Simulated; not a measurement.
`O=C=[N][GeH]([F])[Cl]` + `C=[N][SnH3]` → `C=[N][GeH]([F])[Cl]` + `O=C=[N][SnH3]`  (redistribution)

Gas-phase electronic energies from the program, PBE0-D4/def2-TZVP geometries. CCSD(T)/CBS adds triple-zeta CCSD(T) − MP2 to the extrapolated MP2 energy (def2 sets, frozen cores). DFT in def2-TZVPP. def2 core potentials past Kr. For Ge, Sn outer-core shells are correlated without core-valence functions, which leaves a few kJ/mol of doubt a bond. Scalar relativity is left out up to krypton. One conformer a species, not always the lowest.

Q: Is it downhill or uphill in electronic energy at CCSD(T)/CBS, and by how much? (Best estimate.)

A: the program gave: Downhill: ΔE = -6.0 kcal/mol.

Q: What do these levels give: PBE0-D4, r2SCANh-D4, r2SCAN0-D4, ωB97X-V, PBE, r2SCAN, PBE0, BHLYP, HF/def2-SVP, CCSD(T)/def2-SVP, HF/CBS(def2), MP2/CBS(def2)? (Estimate.)

A: the program gave: PBE0-D4 -5.7, r2SCANh-D4 -5.7, r2SCAN0-D4 -5.9, ωB97X-V -6.1, PBE -5.2, r2SCAN -5.6, PBE0 -5.7, BHLYP -6.4, HF/def2-SVP -7.2, CCSD(T)/def2-SVP -5.5, HF/CBS(def2) -7.0, MP2/CBS(def2) -6.0 kcal/mol.

Largest T1 diagnostic among the species: 0.016.

Leaving LDA and LC-ωPBE aside and taking each functional with its dispersion term where it has one, the values, not all of them listed here, spread over 1.4 kcal/mol, from BHLYP-D4 to revPBE-D4. From BLYP to BHLYP (50 % exact exchange), in def2-TZVPP and without D4, ΔE moves by −1.1 kcal/mol. In def2-TZVPP, CCSD(T) changes the Hartree–Fock value by +1.4 kcal/mol (the triples alone add +0.2 kcal/mol) and MP2 changes it by +1.4 kcal/mol.

Wall times of runs on species here (7 to 8 atoms): LC-wPBE/def2-TZVPP single point (3 runs), 1.3 to 2.7 s each; BHLYP-D4/def2-TZVPP single point (4 runs), 1.4 to 6.5 s each; r2SCANh-D4/def2-TZVPP single point (4 runs), 2.5 to 8.6 s each; PBE0-D4/def2-TZVP vibrational analysis (4 runs), 49 s to 3.6 min each. They ran on 2 to 4 threads of various Arm Neoverse and Intel Xeon processors (where recorded). Some hosts were shared, and the program was a development build.
